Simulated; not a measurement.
All-electron atom: Yb2+ in [Xe] 4f14 (the NIST ground configuration).

All-electron calculation, non-relativistic Kohn-Sham, PBE, spin-polarised, spherical densities, point nucleus; relativity is left out, which matters for an element this heavy. Program: a radial shooting solver on a logarithmic mesh with Libxc functionals.

Energy parts (hartree):
| part | energy |
|---|---|
| total | -13394.6540 |
| kinetic | 13390.9613 |
| electron-nucleus | -31864.3241 |
| Hartree | 5358.1441 |
| exchange-correlation | -279.4353 |

Orbitals (lengths in bohr, moments of r in powers of bohr):
orbital  occ.  eigenvalue (hartree)   <1/r>      <r>
1s          2             -2086.246   69.46  0.02165
2s          2             -338.7075   16.24  0.09173
2p          6             -323.7845   16.27  0.07766
3s          2             -76.04451   6.201   0.2343
3p          6             -69.23234   6.147   0.2242
3d         10             -56.54054   6.062   0.1974
4s          2             -14.86360   2.651   0.5270
4p          6             -12.09401   2.555   0.5371
4d         10              -7.09332   2.346   0.5627
5s          2              -2.19337  0.9891    1.319
5p          6              -1.47152  0.8651    1.495
4f         14              -0.79090   1.790   0.7425
6s          0              -0.51173  0.3646    3.446
5d          0              -0.50661  0.5409    2.368

The highest occupied level is 4f at -21.521 eV. The electron density at the nucleus is 2.45e+05 e/bohr^3. For comparison, the ionisation energy in NIST's Atomic Spectra Database is 25.05 eV (semi-empirical). In exact Kohn-Sham theory the highest level is minus the ionisation energy, but local and semilocal functionals leave it too shallow, through self-interaction and a potential that decays too fast; potentials with the right tail come closer. Summed over all electrons, <r^2> = 36.79 bohr^2, which gives a Langevin (diamagnetic) susceptibility term of -29.1 x 10^-6 cm^3/mol. The density falls to 0.001 e/bohr^3 at r = 3.30 bohr.

Timing: the calculation behind this took 0.35 s of wall time on one thread of Arm Neoverse N1. The host was shared with other jobs.
